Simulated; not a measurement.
Ac3+, configuration [Rn].

Calculated with a radial shooting solver on a logarithmic mesh with Libxc functionals: Dirac Kohn-Sham, Slater X-alpha with alpha = 0.962, spin-unpolarised, spherical densities, point nucleus.

Energy parts (hartree):
part                   energy
total             -25952.3126
kinetic            31304.8056
electron-nucleus  -66345.2751
Hartree             9709.2102
exchange            -621.0533

Orbitals (lengths in bohr, moments of r in powers of bohr):
\begin{tabular}{lrrrrrr}
orbital & occ. & eigenvalue (hartree) & <1/r> & <r> & <r^4> & <r^2> \\ \hline
1s1/2 & 2 & -3942.600 & 116.2 & 0.01430 & 2.317e-07 & 0.0002861 \\
2s1/2 & 2 & -730.3214 & 29.19 & 0.05927 & 0.00003185 & 0.004231 \\
2p1/2 & 2 & -704.3450 & 29.11 & 0.04817 & 0.00001835 & 0.002932 \\
2p3/2 & 4 & -583.8264 & 21.99 & 0.05799 & 0.00003297 & 0.004097 \\
3s1/2 & 2 & -183.5655 & 10.66 & 0.1540 & 0.001132 & 0.02731 \\
3p1/2 & 2 & -171.6316 & 10.57 & 0.1449 & 0.0009631 & 0.02458 \\
3p3/2 & 4 & -144.0252 & 8.685 & 0.1626 & 0.001478 & 0.03072 \\
3d3/2 & 4 & -124.7486 & 8.593 & 0.1403 & 0.0009403 & 0.02311 \\
3d5/2 & 6 & -119.0298 & 8.201 & 0.1456 & 0.001065 & 0.02476 \\
4s1/2 & 2 & -46.68578 & 4.569 & 0.3357 & 0.02328 & 0.1274 \\
4p1/2 & 2 & -41.32105 & 4.460 & 0.3344 & 0.02384 & 0.1274 \\
4p3/2 & 4 & -34.20691 & 3.811 & 0.3700 & 0.03533 & 0.1555 \\
4d3/2 & 4 & -25.54169 & 3.632 & 0.3678 & 0.03766 & 0.1559 \\
4d5/2 & 6 & -24.21373 & 3.494 & 0.3786 & 0.04208 & 0.1650 \\
4f5/2 & 6 & -12.80734 & 3.219 & 0.3709 & 0.04735 & 0.1617 \\
4f7/2 & 8 & -12.46813 & 3.167 & 0.3764 & 0.05002 & 0.1664 \\
5s1/2 & 2 & -10.86974 & 2.007 & 0.7074 & 0.4404 & 0.5596 \\
5p1/2 & 2 & -8.82655 & 1.896 & 0.7386 & 0.5381 & 0.6128 \\
5p3/2 & 4 & -7.20195 & 1.657 & 0.8174 & 0.8066 & 0.7499 \\
5d3/2 & 4 & -4.19955 & 1.433 & 0.9258 & 1.440 & 0.9738 \\
5d5/2 & 6 & -3.95987 & 1.382 & 0.9542 & 1.627 & 1.034 \\
6s1/2 & 2 & -2.45877 & 0.8538 & 1.553 & 10.22 & 2.688 \\
6p1/2 & 2 & -1.86576 & 0.7617 & 1.722 & 15.80 & 3.313 \\
6p3/2 & 4 & -1.58162 & 0.6722 & 1.916 & 24.04 & 4.095 \\
\end{tabular}

The highest occupied level is 6p3/2 at -43.038 eV. For comparison, the ionisation energy in NIST's Atomic Spectra Database is 45 eV (semi-empirical). In exact Kohn-Sham theory the highest level is minus the ionisation energy, but local and semilocal functionals leave it too shallow, through self-interaction and a potential that decays too fast; potentials with the right tail come closer. Summed over all electrons, <r^2> = 49.37 bohr^2, which gives a Langevin (diamagnetic) susceptibility term of -39.1 x 10^-6 cm^3/mol.

Cost: the calculation behind this took 0.25 s of wall time on one thread (processor not recorded).
